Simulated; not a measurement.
System: C$_{5}$H$_{6}$, charge 0, singlet. C5H6 (SMILES C1CC=CC=1).
B3LYP-D3(BJ)/def2-TZVP minimum from the program:
```xyz
11

C     -0.9587     0.7443    -0.1965
C      0.3189     1.1575    -0.1459
C      1.2075    -0.0245     0.1102
C      0.2403    -1.1689     0.1970
C     -1.0077    -0.7043     0.0170
H     -1.8248     1.3680    -0.3667
H      0.6778     2.1685    -0.2663
H      1.7887     0.0918     1.0330
H      1.9409    -0.1676    -0.6925
H      0.5305    -2.1930     0.3766
H     -1.9147    -1.2920     0.0253
```

Total energies in hartree. Radicals and triplets start from unrestricted determinants; spin-orbit coupling is neglected. Cores are frozen in correlated methods. No relativity. For partners of very few electrons the exact lower level stands in for a higher one. The restricted determinant of C5H6 (C1=CCC=C1, singlet) is unstable towards broken spin symmetry in at least one set run.

```csv
species,HF/cc-pVTZ,CCSD(T)/cc-pVTZ,HF/cc-pVQZ,CCSD(T)/cc-pVQZ,CCSD(T)/cc-pVDZ,CCSDT(Q)/cc-pVDZ
1: C5H6 (SMILES C1=CCC=C1),-192.85812,-193.73585,-192.87026,-193.79157,-193.54368,-193.54651
2: C (triplet),-37.69157,-37.78076,-37.69331,-37.78654,-37.76038,-37.76071
3: H (doublet),-0.49981,-0.49981,-0.49995,-0.49995,-0.49928,-0.49928
```

**Question.** Work out the atomisation energy (electronic, to ground-state atoms) in kcal/mol: take Hartree-Fock from cc-pVQZ, extrapolate the CCSD(T) correlation energy as X^-3 (X = 3, 4), and add CCSDT(Q) - CCSD(T) in cc-pVDZ. 1 hartree = 627.51 kcal/mol.

**Answer.** 
Species 1: correlation (64·(-0.92131) - 27·(-0.87773))/37 = -0.95311; step -0.00283; E1 = -192.87026 + (-0.95311) + (-0.00283) = -193.82620
Species 2: correlation (64·(-0.09323) - 27·(-0.08919))/37 = -0.09618; step -0.00033; E2 = -37.69331 + (-0.09618) + (-0.00033) = -37.78982
Species 3: correlation (64·(0.00000) - 27·(0.00000))/37 = 0.00000; step +0.00000; E3 = -0.49995 + (0.00000) + (+0.00000) = -0.49995
-1·E1 +5·E2 +6·E3 = 1.87740 hartree = 1178.1 kcal/mol.
